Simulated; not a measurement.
The numbers below are computed, except where a source is named.
Cm51+, configuration [Kr] 4d8 5s1 (not the ground configuration). Level of theory: scalar-relativistic Kohn-Sham, LDA (Slater exchange, Perdew-Wang correlation), spin-unpolarised, spherical densities, point nucleus (a radial shooting solver on a logarithmic mesh with Libxc functionals). Some entries of the table are withheld. Estimate them.

orbital,occ.,eigenvalue (eV),r(max) (bohr),<1/r> (bohr^-1)
1s,2,-131455.3,0.007493,133.3
2s,2,-27069.82,0.04514,31.40
2p,6,-22586.50,0.03910,25.51
3s,2,-8792.381,0.1278,11.61
3p,6,-7554.145,0.1315,9.981
3d,10,-6574.918,0.1075,9.205
4s,2,(1),0.2743,(2)
4p,6,-3455.167,0.2911,4.843
4d,8,-3069.088,0.2871,4.483
5s,1,-2172.279,0.4998,3.063

Answer. 
(1) 4s eigenvalue (eV): -3898.278
(2) 4s <1/r> (bohr^-1): 5.466

Cost: the run behind this took 0.15 s (wall time) on one thread (processor not recorded).
